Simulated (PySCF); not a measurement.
# Ionisation energy of Fm(72+) by level of theory

Fm(72+) [Ar] 3d10 (1S) → Fm(73+) [Ar] 3d9 (2D), as a difference of total energies. Calculation: PySCF 2.14, in an even-tempered Gaussian basis (17 s from 24 bohr⁻², ratio 2.5; 13 p from 31 bohr⁻², ratio 2.5; 7 d from 31 bohr⁻², ratio 2.5; 4 f from 120 bohr⁻², ratio 2.7; 3 g from 190 bohr⁻², ratio 2.7); scalar relativity by spin-free X2C-1e. Correlated levels: outer shells: [Ne] frozen; virtual orbitals above 40 to 60 times the deepest correlated orbital energy dropped. The calculations carry no spin-orbit coupling.

```csv
method,ionisation energy (eV)
UHF,9315.8
LDA,9309.7
PBE,9309.1
PBE0,9311.4
r2SCAN,9312.5
M06,9314.2
revPBE,9309.1
MP2 (outer shells),9317.4
SCS-MP2 (outer shells),9317.1
```

A first-order spin-orbit estimate (lowest level to lowest level, LS coupling) adds -111.3 eV.

Breit and QED terms and the two-electron picture change are absent.

For comparison: 9200 ± 70 eV (theoretical estimate listed by NIST; NIST Atomic Spectra Database, ionization energies).
